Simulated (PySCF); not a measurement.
A PySCF script (with the pyscf-properties extension) for the NMR shieldings of `C1(=C)C=C(Br)/C1=C\CCl`, C₇H₆BrCl, on a GFN2-xTB geometry:

```python
import basis_set_exchange as bse
import numpy as np
from pyscf import gto, dft
from pyscf.prop import nmr

atoms = """
C    -2.420479   -0.713687   -0.656843
C    -1.521673    0.095563   -0.125231
C    -1.530710    1.417061    0.522623
C    -0.189488    1.379839    0.706984
Br    1.026099    2.572638    1.485313
C    -0.038722    0.056622    0.074534
C     0.924505   -0.812167   -0.198249
C     2.366190   -0.607547    0.091179
Cl    3.271317   -0.536093   -1.465323
H    -3.463824   -0.451110   -0.684224
H    -2.139870   -1.661422   -1.081326
H    -2.303271    2.123355    0.753386
H     0.665758   -1.733463   -0.702296
H     2.785650   -1.447837    0.645031
H     2.564104    0.326237    0.612530
"""
names = dict.fromkeys(["C", "Br", "Cl", "H"], "pcSseg-1")
basis = {el: gto.basis.parse(bse.get_basis(n, elements=[el], fmt="nwchem")) for el, n in names.items()}
mol = gto.M(atom=atoms, basis=basis, charge=0, verbose=0)
mf = dft.RKS(mol, xc="PBE0")
mf.grids.level = 2
mf.grids.alignment = dft.numint.BLKSIZE   # the property module wants whole blocks of grid points
mf.conv_tol = 1e-9
mf.kernel()

calc = nmr.RKS(mf)   # GIAO
C = mf.mo_coeff
Co = C[:, mf.mo_occ > 0]
resp = mf.gen_response(singlet=True, hermi=2)
def vind(x):   # induced exchange potential for any number of trial vectors
    d = np.einsum("pi,xij,qj->xpq", C, 2 * x.reshape(-1, C.shape[1], Co.shape[1]), Co, optimize=True)
    return np.einsum("xpq,pi,qj->xij", resp(d - d.transpose(0, 2, 1)), C, Co, optimize=True).ravel()
mo1, _ = nmr.rhf.solve_mo1(calc, with_cphf=vind)
sigma = calc.kernel(mo1)
for i, s in enumerate(sigma):   # ppm
    print("%2d %-2s %9.2f" % (i, mol.atom_pure_symbol(i), np.trace(s) / 3))
```

Q: What does it print?

A: 
```
 0 C      87.83
 1 C      36.51
 2 C      27.12
 3 C      32.09
 4 Br   2044.12
 5 C      36.13
 6 C      68.47
 7 C     142.20
 8 Cl    817.59
 9 H      26.75
10 H      26.69
11 H      24.40
12 H      25.97
13 H      27.53
14 H      26.50
```

These numbers come from an equivalent density-fitted implementation of the same equations, which agrees with the script to about 0.01 ppm for H and up to a few tenths of a ppm for heavy atoms, so last digits may differ.

Relativistic effects, spin–orbit coupling among them, are left out; they matter for Br and for the light atoms bonded to it.

Size and cost of the density-fitted run: 214 basis functions, 2.2 min wall time (75 s CPU) on 1 thread of an Arm Neoverse N1, shared host.
